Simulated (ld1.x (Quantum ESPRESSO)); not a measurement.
## Fr: one change to a TM potential, before and after

* Element: Fr (Z = 87)
* Generator: ld1.x (Quantum ESPRESSO) 7.5
* Type: norm-conserving Troullier–Martins (Kleinman–Bylander form)
* Functional: LDA (PZ)
* Relativity: scalar-relativistic
* Frozen core: [Xe] 4f14 5d10
* Valence charge: 9
* Reference configuration: 6s2 6p6 6d0 7s0 7p0 (charge +1)
* Partial waves: 6s (bound): rc 2.05 bohr; 6p (bound): rc 3.75 bohr; 5f channel at 0.35 Ry: rc 4.60 bohr; 6d (bound, empty): rc 4.20 bohr
* Local potential: the d channel
* Core correction: a·sin(br)/r model core, default radius (core density twice the valence density)

All-electron outer shells of the reference configuration (LDA (PZ), scalar-relativistic, ld1.x):

| shell | level (eV) | outermost node (bohr) | outermost maximum (bohr) |
| --- | --- | --- | --- |
| 5d | -63.07 | 0.47 | 0.91 |
| 6s | -34.05 | 0.88 | 1.58 |
| 6p | -17.61 | 1.01 | 1.93 |
| 7s | -6.00 | 2.09 | 4.04 |
| 6d | -4.15 | 1.28 | 3.23 |
| 7p | -3.26 | 2.69 | 5.46 |

Change: wave 6s (bound): rc 2.05 bohr becomes 6s (bound): rc 2.66 bohr.

Cutoffs: the cutoffs (Ry, on a coarse ladder) from which the occupation-weighted sum of valence levels, in a spherical-Bessel basis at the reference potential, stays within 10 and 1 mRy of its value at 400 Ry; they do not see the model core or the augmentation charge, which bear on the density cutoff. Errors are all-electron minus pseudo energies relative to the spin-unpolarised reference configuration.

Problem. What does the change do?

Solution. The potential gets softer (35 Ry and 55 Ry → 12 Ry and 25 Ry); of the 9 tests that both files solve, the error grows in 6 and shrinks in 0 by more than 15 % and 0.3 meV (median size 115.6 → 160.2 meV); neither file shows a bound ghost. A larger radius leaves more room for a smooth pseudo-wave, so fewer plane waves are needed. More of the atom is replaced by a form fitted at one configuration, so other configurations suffer.

```tsv
quantity	base	changed
cutoff, loose	35 Ry	12 Ry
cutoff, tight	55 Ry	25 Ry
loose cutoff by channel (10 mRy a level)	s 30 Ry, p 6 Ry	s 10 Ry, p 6 Ry
bound ghosts	none	none
error for 6s2 6p6 6d0 7s1 7p0, meV [ΔE -4.19 eV]	+171	+242
error for 6s2 6p6 6d0 7s0.5 7p0, meV [ΔE -2.57 eV]	+116	+160
error for 6s2 6p6 6d0 7s0 7p1, meV [ΔE -2.46 eV]	+16	+16
error for 6s2 6p5 6d0 7s1 7p0, meV [ΔE 12.25 eV]	+443	+559
error for 6s1 6p6 6d0 7s1 7p0, meV [ΔE 29.39 eV]	+598	+663
error for 6s2 6p6 6d0.5 7s0.5 7p0, meV [ΔE -3.19 eV]	+91	+128
error for 6s2 6p6 6d1 7s0 7p0, meV [ΔE -2.20 eV]	0.0	+0.1
error for 6s2 6p6 6d0 7s1 7p0 (spin-polarised), meV [ΔE -4.30 eV]	+168	+239
error for 6s2 6p6 6d0 7s0.5 7p0 (spin-polarised), meV [ΔE -2.60 eV]	+114	+159
s: phases at 5.03 bohr within 0.05 rad from the reference energy up to (Ry; the scan ends near 5)	-0.7	-0.7
p: phases at 5.03 bohr within 0.05 rad from the reference energy up to (Ry; the scan ends near 5)	-0.3	-0.3
d: phases at 5.03 bohr within 0.05 rad from the reference energy up to (Ry; the scan ends near 5)	0.6	0.6
f: phases at 5.03 bohr within 0.05 rad from the reference energy up to (Ry; the scan ends near 5)	0.4	0.4
```

Run times: of two timed runs behind this, the shorter took 2.8 s of wall time and the longer 4.1 s, on one thread (processor not recorded).
